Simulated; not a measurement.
`CO[SiH](Cl)C#N` + H₂S → `CO[SiH](S)Cl` + `C#N`  (ligand exchange at the Si–C bond)

Calculated with an electronic-structure code (gas phase, PBE0-D4/def2-TZVP geometries, no zero-point term in ΔE). CCSD(T)/CBS is the MP2 limit (def2-TZVPP, def2-QZVPP) plus CCSD(T) − MP2 in def2-TZVPP, frozen cores. This one scheme is used for every species. Functionals use def2-TZVPP. One conformer a species, not always the lowest.

```
             level  ΔE (kcal/mol)  difference from CCSD(T)/CBS
           BLYP-D4           -4.3                          0.6
            B97M-V           -5.1                         -0.2
      CAM-B3LYP-D4           -3.9                          1.0
            revPBE           -5.0                         -0.1
            r2SCAN           -5.3                         -0.4
RPA@PBE/def2-TZVPP           -2.8                          2.1
SCS-MP2/def2-TZVPP           -3.6                          1.3
   CCSD/def2-TZVPP           -3.7                          1.2
     HF/def2-QZVPP           -2.5                          2.4
SCS-MP2/def2-QZVPP           -4.1                          0.8
       CCSD(T)/CBS           -4.9                            0
```

Largest T1 diagnostic among the species: 0.014.

At CCSD(T), def2-SVP lies +1.9 kcal/mol from the extrapolated value and def2-TZVPP +1.0 kcal/mol. Leaving LDA and LC-ωPBE aside and taking each functional with its dispersion term where it has one, the values, not all of them listed here, spread over 2.0 kcal/mol, from revPBE-D4 to CAM-B3LYP-D4.

CCSD(T)/CBS has its own doubt, a few kJ/mol and more with outer-core shells, so smaller differences from it don't rank the levels.

Wall times of runs on species here (3 to 10 atoms): revPBE-D4/def2-TZVPP single point (4 runs), 0.15 to 4.3 s each on 2 to 4 threads; PBE0-D4/def2-TZVP vibrational analysis (4 runs), 2.9 s to 3 min each on 2 to 4 threads, plus one NVIDIA H100 GPU for one of the runs. They ran on AMD EPYC 7R13 or Arm Neoverse V1 (where recorded). Some hosts and some GPUs were shared, and the program was a development build.
